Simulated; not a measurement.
# Ligand exchange: Ge(CH3)(OH) + C2H7BO → Ge(OH)2 + C3H9B

Species: Ge(CH3)(OH), singlet; C2H7BO `CCBO`, singlet; Ge(OH)2, singlet; C3H9B `CBCC`, singlet. The partners trade CH3 for OH: Ge–CH3 and B–OH bonds give way to Ge–OH and B–CH3.

Shapes, held fixed at every level: PBE0-D4/def2-TZVP. Flexible molecules stand in one conformer, not always the lowest. Programs: an electronic-structure code. The zero-point and thermal change to 298 K, harmonic and unscaled (PBE0-D4/def2-TZVP), is -4.8 kJ/mol.

```
               level                    kind  ΔH(298 K) (kJ/mol)  less CCSD(T)/def2-TZVPP core time (sum over the molecules)
   PBE-D4/def2-TZVPP                     GGA               +20.3                     -6.4                               27 s
r2SCAN-D4/def2-TZVPP                meta-GGA               +18.0                     -8.7                               41 s
 B3LYP-D4/def2-TZVPP           global hybrid               +19.5                     -7.2                               41 s
 BHLYP-D4/def2-TZVPP           global hybrid               +21.1                     -5.6                               28 s
  PBE0-D4/def2-TZVPP           global hybrid               +22.2                     -4.5                               27 s
  wB97M-V/def2-TZVPP  range-separated hybrid               +20.1                     -6.6                               89 s
      MP2/def2-TZVPP     perturbation theory               +22.5                     -4.2                                  –
  CCSD(T)/def2-TZVPP   coupled cluster or CI               +26.7                      0.0                             15 min
```

The highest level, CCSD(T)/def2-TZVPP, gives ΔH(298 K) = +26.7 kJ/mol; the levels span +18.0 to +26.7. The column of differences is taken from that level and isn't an error. No measured value is set beside it here. Relativity is left out for Ge. Outer-core shells of Ge are correlated in most correlated rows, in sets that cover them unevenly. CCSD(T)/def2-TZVPP lies outside the range of all other levels here, so it shouldn't be taken on trust. Core time is wall time times threads, on shared x86 and Arm servers, and rough.

Cost: 32 timed runs behind this (inputs of 5 to 13 atoms) took 1.2 s to 5.4 min of wall time each (median 4.8 s), on 2 threads (processor not recorded), plus one NVIDIA H100 GPU for one of the runs. Among them: PBE-D4/def2-TZVPP single point (4 runs), 1.2 to 6.5 s each on 2 threads; BHLYP-D4/def2-TZVPP single point (4 runs), 1.6 to 5.5 s each on 2 threads; wB97M-V/def2-TZVPP single point (4 runs), 4.5 to 19 s each on 2 threads; PBE0-D4/def2-TZVP vibrational analysis (4 runs), 34 s to 4 min each on 2 threads. Each time covers all that its run computed. Some GPUs were shared, and the program was a development build.
